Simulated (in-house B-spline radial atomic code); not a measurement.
Levels of two electrons outside the [Kr] 4d10 core along the 48-electron series, above the ground level 4f2 J4; labels give the leading configuration and J, and a prime marks the next level of the same label. Computed with a B-spline radial code for spherical atoms: configuration interaction with many-body perturbation theory for the core, Breit and QED.

For ions that NIST doesn't list, the configuration is carried over from the isoelectronic series.

| ion | Z | first ionisation energy (eV) | excitation of 4f2 J6 (eV) | core correlation Breit and QED part of 4f2 J6 (eV) | excitation of 4f2 J5 (eV) | core correlation Breit and QED part of 4f2 J5 (eV) | excitation of 4f2 J2 (eV) | core correlation Breit and QED part of 4f2 J2 (eV) | excitation of 4f2 J3 (eV) | core correlation Breit and QED part of 4f2 J3 (eV) |
| --- | --- | --- | --- | --- | --- | --- | --- | --- | --- | --- |
| Bh59+ | 107 | 3665.3 | 45.519 | -1.4527 | 34.969 | -0.60158 | 5.9125 | -0.037401 | 38.378 | -0.45304 |
| Hs60+ | 108 | 3780.7 | 47.584 | -1.5024 | 36.849 | -0.62929 | 6.0263 | -0.025566 | 40.319 | -0.46696 |
| Mt61+ | 109 | 3897.8 | 49.719 | -1.5529 | 38.801 | -0.65779 | 6.1404 | -0.013177 | 42.333 | -0.48123 |
| Ds62+ | 110 | 4016.7 | 51.927 | -1.6044 | 40.827 | -0.68707 | 6.2548 | -0.00022722 | 44.421 | -0.49584 |
| Rg63+ | 111 | 4137.4 | 54.208 | -1.6568 | 42.929 | -0.71715 | 6.3695 | 0.013297 | 46.586 | -0.5108 |
| Cn64+ | 112 | 4259.8 | 56.566 | -1.7102 | 45.108 | -0.74803 | 6.4845 | 0.027372 | 48.828 | -0.52612 |
| Fl66+ | 114 | 4509.8 | 61.514 | -1.8202 | 49.706 | -0.81227 | 6.7157 | 0.057222 | 53.553 | -0.55788 |
| Mc67+ | 115 | 4637.4 | 64.109 | -1.8767 | 52.128 | -0.84564 | 6.8318 | 0.073002 | 56.039 | -0.57432 |
| Lv68+ | 116 | 4766.8 | 66.788 | -1.9345 | 54.634 | -0.87986 | 6.9483 | 0.089353 | 58.61 | -0.59116 |
| Ts69+ | 117 | 4897.9 | 69.551 | -1.9933 | 57.227 | -0.91493 | 7.0652 | 0.10628 | 61.268 | -0.60839 |
| Og70+ | 118 | 5030.8 | 72.401 | -2.0534 | 59.907 | -0.95087 | 7.1825 | 0.12378 | 64.014 | -0.62602 |

Cost: 11 timed runs behind this took 70 s to 3.6 min of wall time each (median 1.9 min), on one thread (processor not recorded).
